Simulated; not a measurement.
Values are calculated unless marked as measured or tabulated.
Bk2+, configuration [Rn] 5f8 6d1 (not the ground configuration). Level of theory: scalar-relativistic Kohn-Sham, LDA (Slater exchange, Perdew-Wang correlation), spin-unpolarised, spherical densities, point nucleus (a radial shooting solver on a logarithmic mesh with Libxc functionals).

Radial electron density D(r) = 4 pi r^2 rho(r):

```
   r/bohr * D(r) (the largest magnitude, 194, reaches the edge; | marks zero)
0.0005156 |   *
0.0007045 |    *
0.0009547 |       *
 0.001304 |           *
 0.001768 |               *
 0.002415 |                     *
 0.003273 |                            *
 0.004471 |                                  *
  0.00606 |                                      *
 0.008279 |                                       *
  0.01122 |                                     *
  0.01533 |                                  *
  0.02077 |                                     *
  0.02838 |                                               *
  0.03877 |                                                      *
  0.05255 |                                                *
  0.07178 |                                           *
  0.09729 |                                                   *
   0.1329 |                                                *
   0.1801 |                                 *
   0.2461 |                                     *
   0.3335 |                                *
   0.4556 |               *
   0.6175 |            *
   0.8436 |        *
    1.143 |    *
    1.562 |  *
    2.134 |*
    2.892 *
    3.951 *
    5.354 *
    7.315 *
```

D(r) has 4 maxima, at r = 0.00764, 0.0391, 0.111, 0.269 bohr, and minima at 0.0158, 0.0690, 0.192 bohr, inside which lie 1.82, 10.74, 30.11 electrons.

Timing: the calculation behind this took 0.27 s of wall time on one thread (processor not recorded).
